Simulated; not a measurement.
`C[SiH2]O[SiH2]F` + `[OH][GeH3]` → `C[O][GeH3]` + `F[SiH2]O[SiH3]` at 700 K and 1 bar (substitution at a C–Si bond).

Gas-phase electronic energies from the program, PBE0-D4/def2-TZVP geometries. CCSD(T)/CBS is the MP2 limit (def2-TZVPP, def2-QZVPP) plus CCSD(T) − MP2 in def2-TZVPP, frozen cores. For Ge outer-core shells are correlated without core-valence functions, which leaves a few kJ/mol of doubt a bond. Scalar relativity is left out up to krypton. Each species was taken in one conformer, which may not be the lowest.

```
          species  CCSD(T)/CBS energy (Eh)  H − E (kJ/mol)  S (J/(mol·K))
`C[SiH2]O[SiH2]F`               -795.56184           297.8          522.5
     `[OH][GeH3]`              -2153.69723           141.7          338.7
     `C[O][GeH3]`              -2192.93708           231.6          399.1
 `F[SiH2]O[SiH3]`               -756.28164           203.1          455.6
```

H − E and S are ideal-gas, rigid-rotor, harmonic terms from PBE0-D4/def2-TZVP, for one conformer and one mirror image of each species. 1 Eh = 2625.50 kJ/mol, R = 8.31446 J/(mol·K).

**Question.** By hand: ΔE, ΔH, ΔS and ΔG.

**Answer.** ΔE = (-2192.93708) + (-756.28164) − (-795.56184) − (-2153.69723) = 0.04035 Eh = 105.9 kJ/mol. Δ(H − E) = 231.6 + 203.1 − 297.8 − 141.7 = -4.8, so ΔH = 101.1 kJ/mol. ΔS = 399.1 + 455.6 − 522.5 − 338.7 = -6.5 J/(mol·K). ΔG = 101.1 − 700 × (-6.5)/1000 = 105.6 kJ/mol.

**Question.** By hand: the equilibrium constant, and the temperature at which ΔG would vanish if ΔH and ΔS stayed fixed.

**Answer.** log₁₀ K = −ΔG/(RT ln 10) = -7.9. ΔH and −TΔS have one sign here, so there is no such temperature.

The number of gas molecules stays the same, so ΔS is small and ΔH decides. A doubt of 5 kJ/mol in ΔE shifts log₁₀ K by 0.4 here. Other conformers and mirror images would add mixing entropy, several J/(mol·K) or more a flexible species. Modes under 60 cm⁻¹, often nearly free rotors, make the harmonic entropy too high. These are equilibria of isolated gas molecules and say nothing of rates. Largest T1 diagnostic: 0.011 (customary marks: 0.02 for closed shells, 0.045 for open ones).

ΔS is within the doubt of such terms, so its sign, and with it that verdict, could turn.

Wall times of runs on species here (6 to 12 atoms): PBE0-D4/def2-TZVPP single point (4 runs), 0.4 to 6 s each on 2 to 4 threads; MP2/def2-QZVPP single point (3 runs), 13 to 42 s each on 2 to 4 threads; CCSD(T)/def2-QZVPP single point, 29 s on 4 threads; PBE0-D4/def2-TZVP relaxation (4 runs), 2.2 s to 4 min each on 2 to 4 threads; CCSD(T)/def2-TZVPP single point (4 runs), 2.5 s to 6.1 min each on 2 to 4 threads; PBE0-D4/def2-TZVP vibrational analysis (4 runs), 11 s to 4.7 min each on 2 to 4 threads. They ran on Arm Neoverse N1 or Intel Xeon 6975P-C (where recorded). Some hosts were shared, so the times are rough. The program was a development build.
